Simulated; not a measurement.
AlH3O2Si (`[OH][Al]1[O][SiH2]1`). Charge 0, multiplicity 1.

Cartesian coordinates in Å:
```
O 1.379 -1.421 -1.536
Al 0.387 -0.495 -0.544
O 0.811 0.571 0.754
Si -0.855 0.795 0.851
H 1.084 -1.994 -2.241
H -1.481 0.362 2.131
H -1.325 2.183 0.585
```

Problem. List the harmonic frequencies (cm⁻¹, unscaled) at PBE0-D4/def2-TZVP. (Best estimate.)

Solution. The program gave: 150, 173, 271, 414, 428, 560, 601, 643, 793, 830, 956, 992, 2195, 2203, 3974.

Problem. Is this a minimum?

Solution. Yes, all 15 modes are real.

Problem. Give the ideal-gas thermochemistry at 298.15 K and 1 bar (rigid rotor, harmonic oscillator; point group Cs, symmetry number 1).

Solution. Zero-point energy 90.8 kJ/mol; H(298) − E = 108.6 kJ/mol; entropy 314.7 J/(mol·K), of which translation 165.0, rotation 106.2, vibration 43.5; G(298) − E = 14.8 kJ/mol.

Wall-clock times of runs on this molecule (7 atoms): PBE0-D4/def2-TZVP relaxation, 14 s; PBE0-D4/def2-TZVP vibrational analysis, 46 s. They ran on 2 threads of Intel Xeon 6975P-C. The hosts were shared with other jobs. The program was a development build.
